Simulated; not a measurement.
Reactions of `C=NB(F)[SiH3]`.

Calculated with an electronic-structure code (gas phase, PBE0-D4/def2-TZVP geometries, no zero-point term in ΔE). CCSD(T)/CBS is the MP2 limit (def2-TZVPP, def2-QZVPP) plus CCSD(T) − MP2 in def2-TZVPP, frozen cores. This one scheme is used for every species, atoms too. Double bonds are as drawn, so ΔE can hold a change between cis and trans. Functionals use def2-TZVPP. No spin–orbit coupling; open shells (•) take unrestricted orbitals. Spin–orbit coupling would lower the free atoms: a little for B, C, F, Si. Elements past krypton have def2 core potentials. Bonds to Br, Sb, Se are less sure, by a few kJ/mol each and by 10 to 20 or more in all where they break to atoms, as the def2 sets lack core-valence functions. Scalar relativity is left out up to krypton. Each species was taken in one conformer, which may not be the lowest.

| reaction | PBE-D4 (kJ/mol) | ωB97M-V (kJ/mol) | CCSD(T)/CBS(def2) (kJ/mol) |
| --- | --- | --- | --- |
| `C=NB(F)[SiH3]` + `F[SiH2][SbH2]` → `FB(F)[SiH3]` + `C=N[SiH2][SbH2]` | 27 | 20 | 18 |
| `C=NB(F)[SiH3]` + `C[NH][AlH][OH]` → `C[NH][AlH][O][SiH3]` + `C=NBF` | -103 | -131 | -129 |
| `C=NB(F)[SiH3]` + `[SeH][SiH2]Br` → `FB([SiH3])[SeH]` + `C=N[SiH2]Br` | 56 | 46 | 41 |
| `C=NB(F)[SiH3]` + `C=C(F)/C=C/F` → `C=NB[SiH3]` + `F/C=C/C(F)=C\F` | 184 | 203 | 207 |
| `C=NB(F)[SiH3]` + H₂ → `C=NBF` + SiH₄ | -23 | -40 | -37 |
| `C=NB(F)[SiH3]` → B• + C• + F• + 5 H• + N• + Si• | 3855 | 3775 | 3746 |
| `C=NB(F)[SiH3]` → `FBC1N[SiH2]1` | 63 | 50 | 52 |
| `C=NB(F)[SiH3]` + `[OH][Al]([F])[SH]` → `C=NB(O)F` + `[F][Al]([SiH3])[SH]` | -11 | -11 | -10 |
| `C=NB(F)[SiH3]` + H₂Se → `FB([SiH3])[SeH]` + `C=N` | 26 | 25 | 15 |
| `C=NB(F)[SiH3]` + HBr → `C=NB(F)Br` + SiH₄ | -74 | -89 | -87 |

Largest T1 diagnostic: 0.017, for `C=NB[SiH3]`.

Wall-clock times of runs on species here (2 to 13 atoms): PBE-D4/def2-TZVPP single point (23 runs), 0.1 to 5 s each on 2 to 4 threads; CCSD(T)/def2-QZVPP single point (5 runs), 0.15 to 21 s each on 2 threads; MP2/def2-QZVPP single point (18 runs), 8 to 32 s each on 2 to 4 threads; CCSD(T)/def2-TZVPP single point (23 runs), 0.1 s to 6.1 min each on 2 to 4 threads. They ran on various AMD EPYC, Arm Neoverse and Intel Xeon processors (where recorded). Some hosts were shared, so the times are rough. The program was a development build.
